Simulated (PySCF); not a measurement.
C₄H₈, charge +1, doublet, at a GFN2-xTB geometry (a state made from the parent by changing its charge; the spin is typed, not shown lowest); B3LYP/6-31G, IEF-PCM(water) in PySCF.

A correct input:

PySCF was given this input:
```python
from pyscf import gto, scf, dft, solvent

mol = gto.Mole()
mol.atom = '''
    C    -1.135776   -0.866780    0.114755
    C    -0.009413    0.060117    0.006364
    C     1.340407   -0.440126   -0.253105
    C    -0.222653    1.422006    0.150535
    H    -1.315075   -1.071134    1.181724
    H    -0.938860   -1.828145   -0.356361
    H    -2.071633   -0.432180   -0.241682
    H     1.458563   -1.491018    0.004992
    H     2.111966    0.174591    0.214413
    H     1.538854   -0.358063   -1.333020
    H     0.560879    2.140365   -0.043314
    H    -1.180084    1.814283    0.461957
'''
mol.basis = '6-31g'
mol.charge = 1
mol.spin = 1
mol.verbose = 3
mol.build()

mf = dft.UKS(mol)
mf.xc = 'b3lyp'
mf = mf.PCM()
mf.with_solvent.method = 'IEF-PCM'
mf.with_solvent.eps = 78.3553
mf.kernel()
```

It converges to -156.95993 Eh.

Edit:
```diff
 mf.with_solvent.method = 'IEF-PCM'
-mf.with_solvent.eps = 78.3553
+mf.with_solvent.eps = 'water'
 mf.kernel()
```

### Question
What does the program do after this edit?

### Answer
Eps was given the solvent's name. The run stops with an error: `TypeError: unsupported operand type(s) for -: 'str' and 'float'`.

Edit:
```diff
 mf = mf.PCM()
-mf.with_solvent.method = 'IEF-PCM'
+mf.with_solvent.method = 'IEFPCM-SMD'
 mf.with_solvent.eps = 78.3553
```

### Question
Predict the outcome of the edited job.

### Answer
The model's name is misspelt. The run stops with an error: `RuntimeError: Unknown implicit solvent model: IEFPCM-SMD`.
